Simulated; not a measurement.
H, 1 electrons, occupied as 2p1 (not the ground configuration).

Method: non-relativistic Kohn-Sham, LDA (Slater exchange, Perdew-Wang correlation), spin-polarised, spherical densities, point nucleus; open shells are filled with parallel spins first; computed with a radial shooting solver on a logarithmic mesh with Libxc functionals.

Energy parts (hartree):
total: -0.12417
kinetic: 0.11894
electron-nucleus: -0.24385
Hartree: 0.08889
exchange-correlation: -0.08815

Orbitals (lengths in bohr, moments of r in powers of bohr):
| orbital | occ. | eigenvalue (hartree) | <1/r> |
|---|---|---|---|
| 2p up | 1 | -0.06292 | 0.2438 |

The highest occupied level is 2p up at -1.712 eV. Summed over all electrons, <r^2> = 31.23 bohr^2, which gives a Langevin (diamagnetic) susceptibility term of -24.7 x 10^-6 cm^3/mol. The density falls to 0.001 e/bohr^3 at r = 3.91 bohr. Virial ratio -V/T = 2.04401.

Run time: the calculation behind this took 0.02 s of wall time on one thread (processor not recorded).
